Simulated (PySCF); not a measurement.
What builds the second ionisation energy along the halogens

All values are computed (PySCF 2.14, energy differences of UHF-based or UKS calculations, no spin-orbit coupling). Each column adds one step, in eV (sums use unrounded values): valence MP2, valence CCSD, valence triples, then the next inner shell at CCSD(T) (F 1s, Cl 2s 2p, I 4s 4p 4d, At 5s 5p 5d). References (NIST) marked * lie between the lowest fine-structure levels; the others compare directly ((s) semi-empirical, (t) theoretical).

```tsv
element	UHF	+ MP2	+ CCSD	+ (T)	+ inner shell	sum	reference
F [He] 2s2 2p4 → [He] 2s2 2p3 (x2c-TZVPPall with one added diffuse shell each of s, p, d type, spin-free X2C)	33.399	1.195	0.041	0.022	0.011	34.669	34.950
Cl [Ne] 3s2 3p4 → [Ne] 3s2 3p3 (x2c-TZVPPall with one added diffuse shell each of s, p, d type, spin-free X2C)	22.565	0.767	0.110	0.030	0.014	23.487	23.771
I [Kr] 4d10 5s2 5p4 → [Kr] 4d10 5s2 5p3 (x2c-TZVPPall with one added diffuse shell each of s, p, d, f type, spin-free X2C)	17.687	0.595	0.125	0.023	0.088	18.518	18.750
At [Xe] 4f14 5d10 6s2 6p4 → [Xe] 4f14 5d10 6s2 6p3 (x2c-TZVPPall with one added diffuse shell each of s, p, d, f type, spin-free X2C)	16.668	0.611	0.127	0.023	0.091	17.519	17.88 ± 0.02 (s) *
```

What remains against the references is mostly basis incompleteness and, for starred values, spin-orbit coupling.

These are valence bases, so the inner-shell step is incomplete.
